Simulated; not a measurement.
Yb, configuration [Xe] 4f14 6s2.

All-electron calculation, Dirac Kohn-Sham, LDA (Slater exchange, Perdew-Wang correlation), spin-unpolarised, spherical densities, point nucleus. Program: a radial shooting solver on a logarithmic mesh with Libxc functionals.

Energy parts (eV):
part                      energy
total                 -382790.86
kinetic                425243.46
electron-nucleus      -950906.84
Hartree                150652.50
exchange-correlation    -7779.98

Orbitals (lengths in bohr, moments of r in powers of bohr; <r^-3> diverges for s and p1/2; r(max) is where P^2 peaks; r(90%) holds 90 % of the orbital's charge):
| orbital | occ. | eigenvalue (eV) | r(90%) | <r> | <r^-3> | r(max) |
|---|---|---|---|---|---|---|
| 1s1/2 | 2 | -61114.98 | 0.0357 | 0.01967 | - | 0.01237 |
| 2s1/2 | 2 | -10349.33 | 0.129 | 0.08279 | - | 0.07081 |
| 2p1/2 | 2 | -9874.101 | 0.114 | 0.06874 | - | 0.05297 |
| 2p3/2 | 4 | -8828.164 | 0.124 | 0.07624 | 13460 | 0.05940 |
| 3s1/2 | 2 | -2332.104 | 0.318 | 0.2165 | - | 0.1998 |
| 3p1/2 | 2 | -2122.090 | 0.310 | 0.2062 | - | 0.1875 |
| 3p3/2 | 4 | -1900.156 | 0.330 | 0.2203 | 2971 | 0.2009 |
| 3d3/2 | 4 | -1541.730 | 0.302 | 0.1936 | 509.2 | 0.1580 |
| 3d5/2 | 6 | -1493.201 | 0.307 | 0.1979 | 441.2 | 0.1617 |
| 4s1/2 | 2 | -458.2015 | 0.702 | 0.4880 | - | 0.4556 |
| 4p1/2 | 2 | -373.2699 | 0.723 | 0.4957 | - | 0.4568 |
| 4p3/2 | 4 | -322.8127 | 0.770 | 0.5284 | 674.9 | 0.4854 |
| 4d3/2 | 4 | -182.9481 | 0.834 | 0.5536 | 99.47 | 0.4859 |
| 4d5/2 | 6 | -173.7629 | 0.851 | 0.5652 | 84.47 | 0.4951 |
| 5s1/2 | 2 | -55.0009 | 1.75 | 1.209 | - | 1.070 |
| 5p1/2 | 2 | -32.0026 | 2.03 | 1.369 | - | 1.168 |
| 5p3/2 | 4 | -25.8584 | 2.22 | 1.491 | 79.75 | 1.261 |
| 6s1/2 | 2 | -4.0826 | 5.79 | 3.872 | - | 3.222 |
| 4f5/2 | 6 | -3.9908 | 1.36 | 0.7778 | 12.70 | 0.4795 |
| 4f7/2 | 8 | -2.6714 | 1.42 | 0.8039 | 12.01 | 0.4851 |

The highest occupied level is 4f7/2 at -2.671 eV. The density falls to 0.001 e/bohr^3 at r = 5.02 bohr.

Cost: the calculation behind this needed 0.25 s of wall time on one thread of Arm Neoverse V2. The host was shared, so the time is rough.
